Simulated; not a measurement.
Results of a calculation; reference values are marked as such.
Co+, 26 electrons, occupied as [Ar] 3d8. Level of theory: Dirac Kohn-Sham, LDA (Slater exchange, Perdew-Wang correlation), spin-unpolarised, spherical densities, point nucleus; open shells are shared between the two j in proportion to 2j + 1; speed of light set to 411.108 atomic units (3 times the physical value, a model run) (a radial shooting solver on a logarithmic mesh with Libxc functionals).

Spin-orbit splittings of the eigenvalues, e(l+1/2) - e(l-1/2), with zeta = 2 splitting/(2l+1) and mean radii in bohr:

2p: occ. 6; splitting (eV) 1.612; zeta (eV) 1.075; <r> j=l-1/2 0.2261; <r> j=l+1/2 0.2264
3p: occ. 6; splitting (eV) 0.1989; zeta (eV) 0.1326; <r> j=l-1/2 0.8275; <r> j=l+1/2 0.8287
3d: occ. 8; splitting (eV) 0.01996; zeta (eV) 0.007985; <r> j=l-1/2 1.131; <r> j=l+1/2 1.132
4p: occ. 0; splitting (eV) 0.008819; zeta (eV) 0.005880; <r> j=l-1/2 3.533; <r> j=l+1/2 3.537

The run behind this needed 0.14 s on one thread of Arm Neoverse N1. The host was shared with other jobs.
